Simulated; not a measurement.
Cartesian coordinates in Å:
```
C 0.414 -1.170 0.346
C -0.253 0.090 0.599
C -0.823 1.120 0.873
In -0.315 2.041 -1.755
H 0.383 -1.795 1.244
H -0.068 -1.704 -0.474
H 1.455 -1.006 0.066
H -1.343 1.977 1.232
H 0.549 0.446 -2.133
```

Total charge 0; spin multiplicity 1. In: def2 effective core potential. The bonds changed during the relaxation, so this is another structure than the one it started from.

(1) List the PBE/def2-TZVPP orbital energies in eV. (Estimate.)

## Answers

(1) The program gave: Occupied: -269.80, -269.68, -269.27, -120.95, -78.62, -78.56, -78.30, -19.84, -17.94, -17.80, -17.72, -17.58, -17.54, -17.52, -13.44, -11.48, -10.94, -10.80, -8.77, -7.12, -6.93, -4.44. Lowest empty: -2.01, -1.38, -0.26, -0.25, 0.64, 0.78, 1.56, 2.02.
